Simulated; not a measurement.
Program: an electronic-structure code.

Input:

```yaml
crystal:
  periodic: [false, false, false]
  atoms:
    - { symbol: C, position_ang: [-1.845565, 0.728527, 0.307523] }
    - { symbol: B, position_ang: [-0.350567, 0.58192, -0.172806] }
    - { symbol: "N", position_ang: [0.417472, -0.547323, 0.137833] }
    - { symbol: C, position_ang: [1.814934, -0.782833, -0.261435] }
    - { symbol: H, position_ang: [-2.205842, -0.119417, 0.905903] }
    - { symbol: H, position_ang: [-2.51813, 0.840181, -0.555738] }
    - { symbol: H, position_ang: [-1.973163, 1.641401, 0.907386] }
    - { symbol: H, position_ang: [0.176588, 1.441156, -0.827143] }
    - { symbol: H, position_ang: [0.005697, -1.291959, 0.688755] }
    - { symbol: H, position_ang: [2.477455, -0.008623, 0.140185] }
    - { symbol: H, position_ang: [2.158845, -1.750653, 0.115181] }
    - { symbol: H, position_ang: [1.919177, -0.787577, -1.351643] }
basis:
  gaussian: { orbitals: "6-31G" }
hamiltonian:
  xc: b3lyp
  dispersion: d4
md:
  timestep: 0.5
  n_steps: 25
  ensemble: nvt_langevin
  temperature: 1000.0
  initial_velocities: maxwell_boltzmann
  seed: 887222
  friction: 0.02
  temperature_schedule: [{ n_steps: 500, end_temperature: 100.0 }]
scf:
  lower_state_search: "off"
```

Run as:

```bash
$ dft run input.yaml --threads 1 --pin off --max-ram 2048MiB --backend cpu --events-out ev --progress --plain --runs-dir out
```

Question: What does the program answer?

Answer: The input was rejected before any iteration.

```
Error: invalid value for `md.temperature_schedule`: takes 500 steps (the sum of its n_steps), more than the run's md.n_steps: 25 — raise that, or shorten the schedule
```

Cost: the B3LYP-D4/6-31G dynamics run behind this (12 atoms in its input) lasted 0.03 s of wall time on one thread of Arm Neoverse V1. The host was shared with other jobs. The program was a development build.
